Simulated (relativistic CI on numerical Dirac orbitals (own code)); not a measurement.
Method of calculation: Dirac-Coulomb-Breit CI, KLI orbitals optimised for each configuration, QED by a radiative potential, unscaled Slater integrals (own radial code, finite nucleus).

Configurations in the expansion (outside the closed core 1s2): 2s2 2p6, 2s2 2p5 3s, 2s2 2p5 3p, 2s2 2p5 3d, 2s 2p6 3s, 2s2 2p5 4s, 2s2 2p5 4p, 2s2 2p4 3s2, 2s 2p6 3p, 2s2 2p5 4d, 2s2 2p5 4f, 2s2 2p4 3s 3p, 2s 2p6 3d, 2s2 2p5 5s, 2s2 2p4 3s 3d, 2s2 2p5 5p, 2s2 2p4 3p2, 2s2 2p5 5d, 2s2 2p5 5f, 2s2 2p5 5g, 2s2 2p4 3p 3d, 2s2 2p4 3d2, 2s 2p5 3s2, 2s 2p6 4s, 2s 2p5 3s 3p, 2s 2p6 4p, 2s 2p6 4d, 2s 2p6 4f, 2s 2p5 3s 3d, 2s 2p5 3p2, 2s 2p5 3p 3d, 2s 2p6 5s, 2s 2p6 5p, 2s 2p6 5d, 2s 2p6 5f, 2s 2p6 5g. Levels of other configurations are missing.

At this charge energies of transitions that change n are usually good to better than 1 %, and those within a shell (Δn = 0) to a few per cent.

Outline of the computed level scheme of Mc CVI. Lowest level of each configuration: 2s2 2p6 1S_0 at 0.0 eV; 2s2 2p5 3s 3P°_2 at 18974.9 eV; 2s2 2p5 3p 3D_2 at 19254.4 eV; 2s2 2p5 3d 3P°_0 at 23175.7 eV; 2s2 2p5 4s 3P°_2 at 29429.6 eV; 2s2 2p5 4p 3D_2 at 29540.0 eV; 2s2 2p5 4d 3P°_0 at 31127.8 eV; 2s2 2p5 4f 3G_4 at 31457.7 eV.

Some strong electric-dipole decays among the lowest 45 levels: 2s2 2p5 3d 1P°_1 → 2s2 2p6 1S_0 (1.7e+16 s⁻¹); 2s2 2p5 4d 1P°_1 → 2s2 2p6 1S_0 (6.0e+15 s⁻¹); 2s2 2p5 4f 3G_4 → 2s2 2p5 3d 3F°_3 (1.8e+15 s⁻¹); 2s2 2p5 4f 3G_5 → 2s2 2p5 3d 3F°_4 (1.8e+15 s⁻¹); 2s2 2p5 3s 1P°_1 → 2s2 2p6 1S_0 (1.6e+15 s⁻¹); 2s2 2p5 4f 3F_4 → 2s2 2p5 3d 3D°_3 (1.6e+15 s⁻¹); 2s2 2p5 3d 3P°_1 → 2s2 2p6 1S_0 (1.4e+15 s⁻¹); 2s2 2p5 4f 1F_3 → 2s2 2p5 3d 1D°_2 (1.4e+15 s⁻¹).

LS names give the leading component of a level, which can be under half, so a name can repeat, a term be missing and a line seem to break the LS rules.

Timing: the run behind this needed 3 s of wall time on one thread (processor not recorded).
